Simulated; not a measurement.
Species: Ac. Configuration: [Rn] 6d1 7s1.5 7p0.5 (fractional occupations, a model configuration). All-electron calculation, scalar-relativistic Kohn-Sham, XLYP, spin-polarised, spherical densities, finite nucleus; open shells are filled with parallel spins first (spin-orbit coupling, left out, can overturn this in heavy ions); Fermi nuclear charge, rms radius 5.6697 fm. Program: a radial shooting solver on a logarithmic mesh with Libxc functionals. Some entries of the table are withheld. Estimate them.

orbital,occ.,eigenvalue (hartree),<1/r> (bohr^-1),<r^2> (bohr^2)
1s up,1,-3932.372,115.7,0.0002873
1s down,1,-3932.372,115.7,0.0002873
2s up,1,-726.0566,27.25,0.004310
2s down,1,-726.0561,27.25,0.004310
2p up,3,-610.1035,23.16,0.003790
2p down,3,-610.1031,23.16,0.003790
3s up,1,-181.0697,10.07,0.02761
3s down,1,-181.0694,10.07,0.02761
3p up,3,-148.5788,8.909,0.02925
3p down,3,-148.5785,8.909,0.02925
3d up,5,-118.8465,8.297,0.02431
3d down,5,-118.8462,8.297,0.02431
4s up,1,-44.98891,4.381,0.1287
4s down,1,-44.98842,4.381,0.1287
4p up,3,-34.35643,3.884,0.1492
4p down,3,-34.35595,3.884,0.1492
4d up,5,-23.13648,3.506,0.1639
4d down,5,-23.13592,3.506,0.1639
4f up,7,-11.06498,3.154,0.1688
4f down,7,-11.06437,3.154,0.1688
5s up,1,-9.65930,1.943,0.5700
5s down,1,-9.65770,1.943,0.5700
5p up,3,-6.44863,1.680,0.7266
5p down,3,-6.44706,1.680,0.7266
5d up,5,-2.95737,1.371,1.050
5d down,5,-2.95565,1.371,1.050
6s up,1,-1.50757,0.8180,2.864
6s down,1,-1.50110,0.8201,2.850
6p up,3,-0.75844,0.6504,4.413
6p down,3,-0.74705,0.6537,4.370
7s up,1,-0.16204,0.2948,20.38
7s down,0.5,-0.14245,0.2901,21.31
6d up,1,-0.10221,0.3713,14.27
6d down,0,-0.08312,0.3698,14.87
7p up,0.5,(1),0.2012,44.23
7p down,0,(2),0.1878,50.22

Answer. 
(1) 7p up eigenvalue (hartree): -0.05443
(2) 7p down eigenvalue (hartree): -0.04277

Cost: the run behind this took 0.42 s (wall time) on one thread (processor not recorded).
